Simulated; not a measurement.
`OC#[C][GeH3]` + CH₃OH → `C[O][GeH3]` + `C#CO` at 298.15 K and 1 bar (ligand exchange at a Ge–C bond).

Calculated with an electronic-structure code (gas phase, PBE0-D4/def2-TZVP geometries, no zero-point term in ΔE). CBS: MP2 limit from def2 TZ/QZ plus the TZ coupled-cluster correction, frozen cores. This one scheme is used for every species. For Ge outer-core shells are correlated without core-valence functions, which leaves a few kJ/mol of doubt a bond. Scalar relativity is left out up to krypton. One conformer a species, not always the lowest.

```csv
species,CCSD(T)/CBS energy (Eh),H − E (kJ/mol),S (J/(mol·K))
`OC#[C][GeH3]`,-2229.70457,142.2,340.5
CH₃OH,-115.61712,146.3,238.2
`C[O][GeH3]`,-2192.93708,187.5,308.8
`C#CO`,-152.38380,96.3,247.0
```

H − E and S are ideal-gas, rigid-rotor, harmonic terms from PBE0-D4/def2-TZVP, for one conformer and one mirror image of each species. 1 Eh = 2625.50 kJ/mol, R = 8.31446 J/(mol·K).

Problem. By hand: ΔE, ΔH, ΔS and ΔG.

Solution. ΔE = (-2192.93708) + (-152.38380) − (-2229.70457) − (-115.61712) = 0.00081 Eh = 2.1 kJ/mol. Δ(H − E) = 187.5 + 96.3 − 142.2 − 146.3 = -4.7, so ΔH = -2.6 kJ/mol. ΔS = 308.8 + 247.0 − 340.5 − 238.2 = -22.9 J/(mol·K). ΔG = -2.6 − 298.15 × (-22.9)/1000 = 4.2 kJ/mol.

Problem. By hand: the equilibrium constant, and the temperature at which ΔG would vanish if ΔH and ΔS stayed fixed.

Solution. log₁₀ K = −ΔG/(RT ln 10) = -0.7. ΔG = 0 at ΔH/ΔS = 114 K, though so small a ΔH makes that figure unsure.

TΔS isn't small against ΔH here. The sign of ΔG lies within the doubt. A doubt of 5 kJ/mol in ΔE shifts log₁₀ K by 0.9 here. Other conformers and mirror images would add mixing entropy, several J/(mol·K) or more a flexible species. Modes under 60 cm⁻¹, often nearly free rotors, make the harmonic entropy too high. These are equilibria of isolated gas molecules and say nothing of rates. Largest T1 diagnostic: 0.013 (customary marks: 0.02 for closed shells, 0.045 for open ones).

Wall-clock times of runs on species here (5 to 9 atoms): PBE0-D4/def2-TZVP relaxation (4 runs), 3.5 to 25 s each; PBE0-D4/def2-TZVP vibrational analysis (4 runs), 10 s to 2.1 min each. They ran on 2 to 4 threads of Arm Neoverse V2 (where recorded). Some hosts were shared, so the times are rough. The program was a development build.
